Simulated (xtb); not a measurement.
xtb input (GFN2-xTB):

```bash
xtb mol.xyz --gfn 2 --sp --chrg 0 --uhf 0
```
mol.xyz:
```
15

C     -1.65691817    -0.79636213    -0.38564540
C     -0.52278099     0.04773370     0.19469952
C     -0.46619912     1.43026824    -0.45296424
C      0.80136404    -0.68756656     0.04906601
O      1.82004174     0.05445435     0.71634923
H     -2.61685148    -0.29235873    -0.26218020
H     -1.72504826    -1.77093654     0.10270601
H     -1.50946393    -0.96629567    -1.45591552
H     -0.69727634     0.17533522     1.26861938
H     -0.31107238     1.34253724    -1.53252840
H      0.35026452     2.02193010    -0.04104718
H     -1.40035727     1.97263530    -0.29401560
H      0.71345967    -1.69213926     0.48169695
H      1.04011140    -0.80010022    -1.01781706
H      2.66310579    -0.39068173     0.58875250
```

End of the output:

```
         :::::::::::::::::::::::::::::::::::::::::::::::::::::
         ::                     SUMMARY                     ::
         :::::::::::::::::::::::::::::::::::::::::::::::::::::
         :: total energy             -17.722308126414 Eh    ::
         :: gradient norm              0.017339804929 Eh/a0 ::
         :: HOMO-LUMO gap             11.984669414780 eV    ::
         ::.................................................::
         :: SCC energy               -17.934138643377 Eh    ::
         :: -> isotropic ES            0.026884229072 Eh    ::
         :: -> anisotropic ES          0.004697389006 Eh    ::
         :: -> anisotropic XC          0.005862211824 Eh    ::
         :: -> dispersion             -0.007458727940 Eh    ::
         :: repulsion energy           0.211830516963 Eh    ::
         :: add. restraining           0.000000000000 Eh    ::
         :: total charge              -0.000000000000 e     ::
         :::::::::::::::::::::::::::::::::::::::::::::::::::::

           -------------------------------------------------
          |                Property Printout                |
           -------------------------------------------------

    * Orbital Energies and Occupations

         #    Occupation            Energy/Eh            Energy/eV
      -------------------------------------------------------------
         1        2.0000           -0.6813548             -18.5406
       ...           ...                  ...                  ...
         4        2.0000           -0.5867199             -15.9655
         5        2.0000           -0.5634314             -15.3317
         6        2.0000           -0.5502106             -14.9720
         7        2.0000           -0.5277494             -14.3608
         8        2.0000           -0.5117630             -13.9258
         9        2.0000           -0.4905436             -13.3484
        10        2.0000           -0.4747061             -12.9174
        11        2.0000           -0.4688791             -12.7589
        12        2.0000           -0.4585151             -12.4768
        13        2.0000           -0.4375727             -11.9070
        14        2.0000           -0.4327230             -11.7750
        15        2.0000           -0.4236907             -11.5292
        16        2.0000           -0.4065755             -11.0635 (HOMO)
        17                          0.0338530               0.9212 (LUMO)
        18                          0.0913501               2.4858
        19                          0.1051199               2.8605
        20                          0.1254332               3.4132
        21                          0.1430011               3.8913
        22                          0.1499892               4.0814
        23                          0.1795349               4.8854
        24                          0.1989859               5.4147
        25                          0.2130800               5.7982
        26                          0.2220546               6.0424
        27                          0.2413121               6.5664
       ...                                ...                  ...
        30                          0.2930427               7.9741
      -------------------------------------------------------------
                  HL-Gap            0.4404285 Eh           11.9847 eV
             Fermi-level           -0.1863612 Eh           -5.0711 eV

     #   Z          covCN         q      C6AA      α(0)
     1   6 C        3.754    -0.110    22.655     6.787
     2   6 C        3.849    -0.012    20.756     6.480
     3   6 C        3.753    -0.105    22.572     6.775
     4   6 C        3.678     0.084    19.393     6.309
     5   8 O        1.654    -0.444    21.721     6.292
     6   1 H        0.924     0.042     2.428     2.437
     7   1 H        0.924     0.032     2.555     2.499
     8   1 H        0.924     0.034     2.527     2.486
     9   1 H        0.924     0.045     2.383     2.414
    10   1 H        0.924     0.033     2.540     2.492
    11   1 H        0.925     0.053     2.285     2.364
    12   1 H        0.924     0.034     2.532     2.488
    13   1 H        0.924     0.015     2.808     2.621
    14   1 H        0.923     0.016     2.792     2.613
    15   1 H        0.805     0.283     0.776     1.384

 Mol. C6AA /au·bohr⁶  :       1463.737673
 Mol. C8AA /au·bohr⁸  :      29867.414620
 Mol. α(0) /au        :         56.440782

Wiberg/Mayer (AO) data.
largest (>0.10) Wiberg bond orders for each atom

 ---------------------------------------------------------------------------
     #   Z sym  total        # sym  WBO       # sym  WBO       # sym  WBO
 ---------------------------------------------------------------------------
     1   6 C    3.996 --     2 C    1.008     8 H    0.987     7 H    0.987
                             6 H    0.986
     2   6 C    3.994 --     3 C    1.010     1 C    1.008     4 C    0.996
                             9 H    0.967
     3   6 C    3.996 --     2 C    1.010    12 H    0.987    10 H    0.987
                            11 H    0.985
     4   6 C    3.956 --     2 C    0.996     5 O    0.990    14 H    0.971
                            13 H    0.971
     5   8 O    1.948 --     4 C    0.990    15 H    0.907
     6   1 H    0.998 --     1 C    0.986
     7   1 H    0.999 --     1 C    0.987
     8   1 H    0.999 --     1 C    0.987
     9   1 H    0.998 --     2 C    0.967
    10   1 H    0.999 --     3 C    0.987
    11   1 H    0.997 --     3 C    0.985
    12   1 H    0.999 --     3 C    0.987
    13   1 H    1.000 --     4 C    0.971
    14   1 H    1.000 --     4 C    0.971
    15   1 H    0.920 --     5 O    0.907
 ---------------------------------------------------------------------------

Topologies differ in total number of bonds
Writing topology from bond orders to xtbtopo.mol

molecular dipole:
                 x           y           z       tot (Debye)
 q only:       -0.019      -0.323      -0.250
   full:        0.101      -0.551      -0.361       1.694
molecular quadrupole (traceless):
                xx          xy          yy          xz          yz          zz
 q only:        2.152      -2.065      -0.234      -0.794      -0.466      -1.918
  q+dip:        2.437      -3.693      -0.716      -1.817      -1.029      -1.721
   full:        2.907      -3.483      -0.636      -1.466      -0.816      -2.271
Note: The following floating-point exceptions are signalling: IEEE_UNDERFLOW_FLAG IEEE_DENORMAL
normal termination of xtb

           -------------------------------------------------
          | TOTAL ENERGY              -17.722308126414 Eh   |
          | GRADIENT NORM               0.017339804929 Eh/α |
          | HOMO-LUMO GAP              11.984669414780 eV   |
           -------------------------------------------------

------------------------------------------------------------------------
------------------------------------------------------------------------
 total:
 SCF:
```
